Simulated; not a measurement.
Species: Ta. Configuration: [Xe] 4f14 5d3 6s2.

All-electron calculation, scalar-relativistic Kohn-Sham, r2SCAN, spin-polarised, spherical densities, finite nucleus; open shells are filled with parallel spins first (spin-orbit coupling, left out, can overturn this in heavy ions); meta-GGA in the generalised Kohn-Sham scheme; Fermi nuclear charge, rms radius 5.3507 fm. Program: a radial shooting solver on a logarithmic mesh with Libxc functionals.

Energy parts (Ry):
part                       energy
total                 -31208.0101
kinetic                34279.8186
electron-nucleus      -77069.1421
Hartree                12212.6539
exchange-correlation    -631.3406

Orbitals (lengths in bohr, moments of r in powers of bohr; r(90%) holds 90 % of the orbital's charge):
orbital  occ.  eigenvalue (Ry)  r(90%)       <r^4>   <1/r>      <r^2>
1s down     1        -4956.547  0.0340   6.214e-07   85.40  0.0004789
1s up       1        -4956.546  0.0340   6.214e-07   85.40  0.0004789
2s up       1        -853.4589   0.122  0.00009391   19.97   0.007374
2s down     1        -853.4471   0.122  0.00009391   19.97   0.007374
2p up       3        -747.7653   0.115  0.00007338   18.15   0.006085
2p down     3        -747.7566   0.115  0.00007338   18.15   0.006085
3s down     1        -196.2123   0.300    0.003453   7.404    0.04785
3s up       1        -196.2115   0.300    0.003453   7.404    0.04785
3p up       3        -164.6237   0.306    0.003709   6.845    0.04859
3p down     3        -164.6236   0.306    0.003709   6.844    0.04859
3d up       5        -127.6968   0.288    0.002882   6.462    0.04040
3d down     5        -127.6915   0.288    0.002882   6.462    0.04040
4s up       1        -40.39913   0.658     0.08194   3.130     0.2376
4s down     1        -40.39246   0.659     0.08197   3.129     0.2377
4p up       3        -29.99109   0.708      0.1091   2.849     0.2703
4p down     3        -29.98563   0.708      0.1091   2.849     0.2704
4d up       5        -16.59870   0.785      0.1635   2.530     0.3174
4d down     5        -16.59174   0.784      0.1631   2.530     0.3172
5s up       1         -5.52226    1.60       2.840   1.202      1.381
5s down     1         -5.43422    1.58       2.719   1.213      1.356
5p up       3         -3.02970    1.91       5.832   1.005      1.928
5p down     3         -2.89644    1.88       5.501   1.021      1.874
4f up       7         -1.83061    1.08      0.7140   1.999     0.5257
4f down     7         -1.80984    1.06      0.6614   2.007     0.5134
6s up       1         -0.44990    4.72       213.4  0.3967      11.62
6s down     1         -0.35092    5.28       330.3  0.3539      14.27
5d up       3         -0.32574    3.53       71.83  0.6066      5.831
5d down     0         -0.15117    4.11       132.9  0.5745      7.394

The highest occupied level is 5d up at -4.432 eV. The electron density at the nucleus is 1.394e+06 e/bohr^3 (large components only).

The calculation behind this took 0.37 s of wall time on one thread (processor not recorded).
